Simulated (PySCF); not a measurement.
Several structures and their simulated spectra, in scrambled order.

A. `InChI=1S/C8H13OP/c1-5-7-10(9,6-2)8(3)4/h6,8H,2H2,1,3-4H3/t10-/m1/s1`
B. SMILES F[SiH2]/C=C(/O[SiH2]CC)[SiH3]
C. `COC(=O)CCC(=O)C(F)(F)F`
D. `InChI=1S/CH9ClO2Si3/c2-1-6-4-7-3-5/h1,6-7H2,5H3`
E. `N#C[C@@H]1CCC[C@]12C[C@H](F)C2`

Spectrum 1. 1H NMR (500 MHz, computed): δ 3.91 (s, 3H), 2.97 (t, 2H), 2.73 (t, 2H). 13C{1H} NMR (computed): δ 198.8 (C), 179.3 (C), 125.8 (C), 54.5 (CH3), 34.4 (CH2), 30.5 (CH2).

Spectrum 2. 1H NMR (500 MHz, computed): δ 5.56 (m, 2H), 5.39 (m, 1H), 4.98 (t, 2H), 3.95 (s, 3H), 1.13 (m, 2H), 1.02 (m, 3H). 13C{1H} NMR (computed): δ 175.1 (C), 115.8 (CH), 8.6 (CH2), 6.8 (CH3).

Spectrum 3. 1H NMR (500 MHz, computed): δ 5.24 (s, 3H), 5.02 (t, 2H), 4.89 (s, 2H), 3.27 (t, 2H). 13C{1H} NMR (computed): δ 31.3 (CH2).

Spectrum 4. 1H NMR (500 MHz, computed): δ 5.15 (m, 1H), 2.83 (m, 1H), 2.55 (m, 1H), 2.55 (m, 1H), 2.30 (m, 1H), 2.23 (m, 1H), 2.11 (m, 1H), 2.06 (m, 1H), 1.99 (m, 1H), 1.89 (m, 1H), 1.86 (m, 1H), 1.78 (m, 1H). 13C{1H} NMR (computed): δ 125.7 (C), 84.4 (CH), 48.8 (CH2), 44.9 (CH), 42.8 (CH2), 41.7 (CH2), 40.2 (C), 34.0 (CH2), 26.7 (CH2).

Spectrum 5. 1H NMR (500 MHz, computed): δ 6.76 (m, 1H), 6.60 (m, 1H), 6.19 (m, 1H), 2.11 (s, 3H), 1.49 (m, 1H), 1.43 (m, 3H), 1.12 (m, 3H). 13C{1H} NMR (computed): δ 142.7 (CH2), 142.3 (CH), 107.6 (C), 82.6 (C), 36.5 (CH), 16.7 (CH3), 15.5 (CH3), 5.4 (CH3).

[PySCF 2.14: coordinates at the GFN2-xTB level; shielding tensors at PBE0/pcSseg-1 (GIAO); in vacuum; single conformer; no relativistic terms; rapidly exchanging positions averaged]

Scale: 1H (31.72 ppm), 13C (186.93 ppm) vs TMS (reference shieldings calculated alike). Splittings of carbon signals by F and P are missing where no couplings were computed. Where no couplings were computed, multiplicities follow the n + 1 count of equivalent neighbours, and m marks all less simple cases (inequivalent or close neighbours, rings, F or P nearby). Shifts are as computed. Against solution values, carbons near 30 ppm lie about +3 ppm off and those near 130 ppm about +5 ppm; carbons on Cl a further +6 ppm. Of 1211 compounds with measured shifts, 218 miss one by over three times the rms of a fit or turn the order of signals round; such compounds aren't used in these exercises. Carbons bonded to Cl come out too deshielded.

**Question.** Match each spectrum to its structure.

**Answer.** 1–C, 2–B, 3–D, 4–E, 5–A.

- Spectrum 1 (C): 6 13C signals; δC 198.8 is a ketone carbonyl carbon; δC 179.3 is an ester carbonyl carbon.
- Spectrum 2 (B): 4 13C signals; δC 175.1 is an alkene carbon bearing oxygen; δC 8.6 is an sp3 CH2 bonded to Si.
- Spectrum 3 (D): a single 13C signal, at 31.3 ppm (sp3 CH2 bonded to Cl and Si); δH 3.27 is the hydrogen on an sp3 CH2 bonded to Cl and Si; δH 5.24 is the hydrogen on a silicon bonded to O.
- Spectrum 4 (E): 9 13C signals; δC 125.7 is a nitrile carbon; δC 84.4 is an sp3 CH bonded to F.
- Spectrum 5 (A): 8 13C signals; δC 142.7 is a terminal =CH2 carbon; δC 142.3 is an alkene CH.

Run times: 5 timed runs behind this (PBE0/pcSseg-1 NMR shielding; inputs of 16 to 23 atoms) needed 46 to 61 s of wall time each (median 57 s), on one thread of various Arm Neoverse processors (where recorded). Some hosts were shared with other jobs, which can slow a run.
